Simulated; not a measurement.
Species: Zn. Configuration: [Ar] 3d9 4s2 5s1 (not the ground configuration). All-electron calculation, Dirac Kohn-Sham, LDA (Slater exchange, Perdew-Wang correlation), spin-unpolarised, spherical densities, point nucleus; open shells fill j = l - 1/2 first. Program: a radial shooting solver on a logarithmic mesh with Libxc functionals.

Spin-orbit splittings of the eigenvalues, e(l+1/2) - e(l-1/2), with zeta = 2 splitting/(2l+1) and mean radii in bohr:

shell  occ.  splitting (eV)  zeta (eV)  <r> j=l-1/2  <r> j=l+1/2
2p        6           23.81      15.87       0.1961       0.1995
3p        6           3.125      2.083       0.7009       0.7114
3d        9          0.3885     0.1554       0.8406       0.8466
4p        0          0.1476    0.09843        3.017        3.066
4d        0        0.001342  0.0005369        9.021        9.034

Run time: the calculation behind this took 0.13 s (wall time) on one thread (processor not recorded).
